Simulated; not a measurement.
Results of a calculation; reference values are marked as such.
All-electron atom: Ds in [Rn] 5f14 6d9 7s1 (a chosen configuration; the ground configuration is not known).

Code: a radial shooting solver on a logarithmic mesh with Libxc functionals. Model: Dirac Kohn-Sham, PBEsol, spin-unpolarised, spherical densities, finite nucleus; open shells fill j = l - 1/2 first; Fermi nuclear charge, rms radius 6.05 fm (estimated from 0.836 A^(1/3) + 0.57 fm).

Energy parts (eV):
| part | energy |
|---|---|
| total | -1225920.61 |
| kinetic | 1714348.58 |
| electron-nucleus | -3362674.23 |
| Hartree | 440564.08 |
| exchange-correlation | -18159.04 |

Orbitals (lengths in bohr, moments of r in powers of bohr; <r^-3> diverges for s and p1/2; r(max) is where P^2 peaks; r(90%) holds 90 % of the orbital's charge):
orbital  occ.  eigenvalue (eV)      <r>  <r^-3>    r(max)  r(90%)
1s1/2       2        -182135.6  0.01017       -  0.005547  0.0193
2s1/2       2        -36668.08  0.04173       -   0.03589  0.0673
2p1/2       2        -35713.71  0.03253       -   0.02368  0.0569
2p3/2       4        -25934.49  0.04556   69060   0.03534  0.0743
3s1/2       2        -9764.800   0.1103       -    0.1031   0.164
3p1/2       2        -9295.699   0.1021       -   0.09385   0.156
3p3/2       4        -6942.024   0.1253   18600    0.1165   0.188
3d3/2       4        -6200.598   0.1069    3367   0.08816   0.167
3d5/2       6        -5788.825   0.1133    2277   0.09375   0.175
4s1/2       2        -2751.530   0.2369       -    0.2283   0.340
4p1/2       2        -2522.679   0.2324       -    0.2225   0.338
4p3/2       4        -1857.308   0.2751    5402    0.2641   0.397
4d3/2       4        -1499.019   0.2667   953.5    0.2501   0.394
4d5/2       6        -1389.403   0.2782   621.7    0.2609   0.409
4f5/2       6        -918.4587   0.2577   168.1    0.2138   0.393
4f7/2       8        -886.4633   0.2631   152.8    0.2184   0.400
5s1/2       2        -693.9283   0.4706       -    0.4560   0.663
5p1/2       2        -592.6565   0.4790       -    0.4606   0.680
5p3/2       4        -404.9927   0.5640    1515    0.5397   0.799
5d3/2       4        -257.0229   0.5996   239.4    0.5597   0.865
5d5/2       6        -230.1740   0.6258   152.6    0.5825   0.903
5f5/2       6         -57.6964   0.7451   29.24    0.6350    1.13
5f7/2       8         -52.3369   0.7638   26.01    0.6480    1.16
6s1/2       2        -116.9598   0.9784       -    0.9143    1.38
6p1/2       2         -81.7575    1.052       -    0.9641    1.50
6p3/2       4         -45.2207    1.299   271.7     1.165    1.87
6d3/2       4          -7.2467    1.840   23.00     1.444    2.84
6d5/2       5          -4.8415    2.033   12.88     1.545    3.19
7s1/2       1          -8.0247    2.651       -     2.231    3.91

The highest occupied level is 6d5/2 at -4.842 eV. Summed over all electrons, <r^2> = 79.86 bohr^2, which gives a Langevin (diamagnetic) susceptibility term of -63.2 x 10^-6 cm^3/mol. The density falls to 0.001 e/bohr^3 at r = 4.44 bohr.

Cost: the run behind this took 0.3 s (wall time) on one thread (processor not recorded).
